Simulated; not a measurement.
The protactinium ion Pa1.5+, configuration [Rn] 6d1.5 7s2 (fractional occupations, a model configuration).

Calculated with a radial shooting solver on a logarithmic mesh with Libxc functionals: scalar-relativistic Kohn-Sham, SCAN, spin-unpolarised, spherical densities, finite nucleus; meta-GGA in the generalised Kohn-Sham scheme; Fermi nuclear charge, rms radius 5.6995 fm.

Energy parts (eV):
total: -739987.98
kinetic: 865404.15
electron-nucleus: -1866949.05
Hartree: 274161.96
exchange-correlation: -12605.04

Orbitals (lengths in bohr, moments of r in powers of bohr; <r^-3> diverges for s and p1/2):
orbital  occ.  eigenvalue (eV)  <r^-3>      <r>      <r^2>       <r^4>
1s          2        -113033.5       -  0.01388  0.0002701   2.079e-07
2s          2        -21100.60       -  0.05824   0.004038  0.00002858
2p          6        -17604.55   45370  0.05412   0.003591  0.00002575
3s          2        -5339.866       -   0.1502    0.02584    0.001008
3p          6        -4362.240   10970   0.1542    0.02761    0.001194
3d         10        -3495.007    1228   0.1403    0.02302   0.0009241
4s          2        -1375.197       -   0.3258     0.1197     0.02048
4p          6        -1054.379    2865   0.3502     0.1392     0.02827
4d         10        -724.4044   292.2   0.3641     0.1525     0.03588
4f         14        -374.2229   64.72   0.3622     0.1539     0.04254
5s          2        -320.3042       -   0.6825     0.5201      0.3788
5p          6        -221.8936   663.3   0.7660     0.6578      0.6172
5d         10        -115.5621   55.57   0.8992     0.9171       1.266
6s          2         -63.8136       -    1.475      2.426       8.382
6p          6         -38.6755   119.2    1.783      3.565       18.63
6d        1.5         -14.6123   6.127    2.575      7.551       89.88
7s          2         -14.3265       -    3.370      12.66       228.4

The highest occupied level is 7s at -14.327 eV. Summed over all electrons, <r^2> = 82.28 bohr^2, which gives a Langevin (diamagnetic) susceptibility term of -65.2 x 10^-6 cm^3/mol.

Run time: the run behind this took 0.2 s of wall time on one thread (processor not recorded).
